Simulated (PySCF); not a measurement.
In(H)(F)2(HOMe) (CH₅F₂InO), SMILES CO.[F][InH][F] (of its parts, which are bonded in the computed structure), neutral, multiplicity 1.

Geometry optimised at r2SCAN-D4/def2-SVP. The structure was generated by enumeration; whether it is a known compound was not checked. The def2 effective core potentials stand for the cores of In; spin–orbit coupling is left out.

Two levels are set side by side: PBE/def2-TZVP (PySCF) and M06-2X/def2-TZVP (PySCF). Same geometry, gas phase. Differences are taken from unrounded values.

```json
[
 {"quantity": "orbital gap (eV)", "M06-2X": "10.65", "PBE": "5.67", "PBE minus M06-2X": "-4.98"},
 {"quantity": "highest occupied level (eV)", "M06-2X": "-10.99", "PBE": "-7.65", "PBE minus M06-2X": "3.34"},
 {"quantity": "lowest empty level (eV)", "M06-2X": "-0.34", "PBE": "-1.98", "PBE minus M06-2X": "-1.64"},
 {"quantity": "dipole moment (D)", "M06-2X": "2.90", "PBE": "2.72", "PBE minus M06-2X": "-0.19"},
 {"quantity": "mean polarisability (bohr³)", "M06-2X": "48.2", "PBE": "53.2", "PBE minus M06-2X": "4.9"}
]
```

PBE's occupied levels lie high since its potential decays too fast outside the molecule; exact exchange lowers them and widens the gap. Loosely held outer electrons make PBE densities more polarisable. Differences between two approximate levels are no errors against the true value.

Rough cost on one machine, each run with all the roots and properties that it gave: M06-2X against PBE about 4 times.
